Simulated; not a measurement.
Consider the substitution at a C–Al bond: `N=[C](O)[AlH][SH]` + H₂S → `N=C(O)S` + `[AlH2][SH]`.

Calculated with an electronic-structure code (gas phase, PBE0-D4/def2-TZVP geometries, no zero-point term in ΔE). CCSD(T)/CBS is the MP2 limit (def2-TZVPP, def2-QZVPP) plus CCSD(T) − MP2 in def2-TZVPP, frozen cores. This one scheme is used for every species. DFT in def2-TZVPP. B3LYP here is the variant with VWN-RPA as its local correlation; programs differ in this. One conformer a species, not always the lowest.

```json
{"level": "PBE-D4", "ΔE (kJ/mol)": "17.9", "difference from CCSD(T)/CBS": "-8.8"}
{"level": "r2SCAN-D4", "ΔE (kJ/mol)": "16.3", "difference from CCSD(T)/CBS": "-10.4"}
{"level": "PBE0-D4", "ΔE (kJ/mol)": "17.5", "difference from CCSD(T)/CBS": "-9.2"}
{"level": "B3LYP-D4", "ΔE (kJ/mol)": "22.7", "difference from CCSD(T)/CBS": "-4.0"}
{"level": "ωB97X-V", "ΔE (kJ/mol)": "20.6", "difference from CCSD(T)/CBS": "-6.1"}
{"level": "ωB97M-V", "ΔE (kJ/mol)": "23.8", "difference from CCSD(T)/CBS": "-2.9"}
{"level": "B2PLYP", "ΔE (kJ/mol)": "23.1", "difference from CCSD(T)/CBS": "-3.6"}
{"level": "PBE", "ΔE (kJ/mol)": "17.2", "difference from CCSD(T)/CBS": "-9.5"}
{"level": "r2SCAN", "ΔE (kJ/mol)": "15.7", "difference from CCSD(T)/CBS": "-11.0"}
{"level": "PBE0", "ΔE (kJ/mol)": "16.5", "difference from CCSD(T)/CBS": "-10.2"}
{"level": "B3LYP", "ΔE (kJ/mol)": "21.7", "difference from CCSD(T)/CBS": "-5.0"}
{"level": "HF/def2-TZVPP", "ΔE (kJ/mol)": "19.3", "difference from CCSD(T)/CBS": "-7.4"}
{"level": "MP2/def2-TZVPP", "ΔE (kJ/mol)": "23.3", "difference from CCSD(T)/CBS": "-3.4"}
{"level": "SCS-MP2/def2-TZVPP", "ΔE (kJ/mol)": "23.7", "difference from CCSD(T)/CBS": "-3.0"}
{"level": "CCSD/def2-TZVPP", "ΔE (kJ/mol)": "27.8", "difference from CCSD(T)/CBS": "1.1"}
{"level": "CCSD(T)/def2-TZVPP", "ΔE (kJ/mol)": "27.4", "difference from CCSD(T)/CBS": "0.7"}
{"level": "HF/def2-QZVPP", "ΔE (kJ/mol)": "19.4", "difference from CCSD(T)/CBS": "-7.3"}
{"level": "MP2/def2-QZVPP", "ΔE (kJ/mol)": "22.9", "difference from CCSD(T)/CBS": "-3.8"}
{"level": "SCS-MP2/def2-QZVPP", "ΔE (kJ/mol)": "23.6", "difference from CCSD(T)/CBS": "-3.1"}
{"level": "HF/CBS(def2)", "ΔE (kJ/mol)": "19.5", "difference from CCSD(T)/CBS": "-7.2"}
{"level": "MP2/CBS(def2)", "ΔE (kJ/mol)": "22.6", "difference from CCSD(T)/CBS": "-4.1"}
{"level": "CCSD/CBS(def2)", "ΔE (kJ/mol)": "27.1", "difference from CCSD(T)/CBS": "0.4"}
{"level": "CCSD(T)/CBS", "ΔE (kJ/mol)": "26.7", "difference from CCSD(T)/CBS": "0"}
```

Largest T1 diagnostic among the species: 0.014.

In def2-TZVPP, CCSD(T) changes the Hartree–Fock value by +8.1 kJ/mol (the triples alone add −0.4 kJ/mol) and MP2 changes it by +4.0 kJ/mol.

CCSD(T)/CBS has its own doubt, a few kJ/mol and more with outer-core shells, so smaller differences from it don't rank the levels.

Wall-clock times of runs on species here (3 to 9 atoms): PBE-D4/def2-TZVPP single point (4 runs), 0.2 to 2.3 s each on 2 to 4 threads; B3LYP-D4/def2-TZVPP single point (4 runs), 0.25 to 4.2 s each on 2 to 4 threads; wB97X-V/def2-TZVPP single point (4 runs), 0.45 to 7 s each on 2 to 4 threads; PBE0-D4/def2-TZVP relaxation (4 runs), 0.6 to 55 s each on 2 to 4 threads; CCSD(T)/def2-TZVPP single point (4 runs), 0.3 to 90 s each on 2 to 4 threads; CCSD(T)/def2-QZVPP single point (2 runs), 8 to 59 s each on 2 threads. They ran on AMD EPYC 7R43 or Arm Neoverse V1 (where recorded). Some hosts were shared, so the times are rough. The program was a development build.
